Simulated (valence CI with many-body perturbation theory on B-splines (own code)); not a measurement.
**Lv¹¹¹⁺ in brief**

Method: valence CI with perturbative core correlation (CI+MBPT): three valence electrons over a frozen Dirac-Fock core [He], radial functions for each j: 11 s, 11 p, 9 d, 7 f, 5 g, 2 h, 1 i, with the one-electron correlation potential Σ1 (screened to all orders), the two-electron term Σ2, the three-electron term Σ3, Breit, model QED; selected single and double excitations, second order for the rest (own B-spline code, finite nucleus).

The last digits are not significant, and no measured levels were compared; by estimate large intervals hold to a few tenths of a per cent, small ones and those within an open d or f shell to about a per cent. The start configuration was taken from a lighter ion of the sequence.

Levels are named by their leading jj configuration (3d3/2^4 stands for four electrons in 3d with j = 3/2), which in mixed levels can hold well under half, so a name can repeat and another be missing.

Rates and lifetimes use the calculated energies. Strong lines usually hold to 10 to 20 %, long lifetimes can be off by a factor of two.

Question: What is the ground level?

Answer: (2s^2 2p1/2) J=1/2, composition 100 % 2s2.2p 2P°, g = 0.508.

Question: Where does the other parity begin?

Answer: At (2s 2p1/2^2) J=1/2, 3633.3 × 10³ cm⁻¹.

Question: What are the static dipole polarisabilities of the lowest levels?

Answer: (2s^2 2p1/2) J=1/2 1.45e-05 bohr³, of which the core gives 1.75e-08.

Question: How well does LS coupling describe the low levels?

Answer: Among the lowest 20 levels the leading LS term, summed over configurations, holds 73 % on average. For single configurations the figures are 73 % in LS and 99 % in jj coupling. Terms mix most in the J = 3/2 level at 282120 × 10³ cm⁻¹, where the leading one holds 37 %.

Question: Among levels below 403600 × 10³ cm⁻¹, which E1 lines absorb most strongly from the ground level?

Answer: to (2s 2p1/2 2p3/2) J=3/2 at 0.08572 nm, f = 0.430; to (2s^2 3d3/2) J=3/2 at 0.03178 nm, f = 0.353; to (2s 2p1/2 2p3/2) J=1/2 at 0.08568 nm, f = 0.220.

Question: What is the ionisation energy?

Answer: 59182 eV.

Question: Name the longest-lived excited levels whose lifetime is computed, and their main decay.

Answer: (2s 2p1/2^2) J=1/2 at 3633.3 × 10³ cm⁻¹ lives 35.7 ps, mostly by E1 to (2s^2 2p1/2) J=1/2; (2s 2p1/2 2p3/2) J=5/2 at 115310 × 10³ cm⁻¹ lives 1.37 ps, mostly by E2 to (2s 2p1/2^2) J=1/2.

Cost: the run behind this took 1.8 min on one thread of Arm Neoverse V1. The host was shared with other jobs, which can slow a run.
